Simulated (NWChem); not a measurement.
```
                 SMILES         formula  geometry optimised at
-  --------------------  --------------  ---------------------
A                O[SiH]  SiH2O, singlet    PBE-D3(BJ)/def2-SVP
B                  ClBr            BrCl          PBE0/def2-SVP
C  [Al]([OH])([OH])[O]C         CH5AlO3    PBE-D3(BJ)/def2-SVP
D     C=C1C[Si@@H](F)O1        C3H5FOSi    PBE-D3(BJ)/def2-SVP
```

**Question.** Rank by lowest singlet excitation energy, lowest first, as NWChem gives it at PBE/3-21G, TDA. Flexible species stand in one conformer each, which need not be the lowest.

**Answer.** B (2.89 eV), A (3.36 eV), C (4.85 eV), D (5.27 eV)
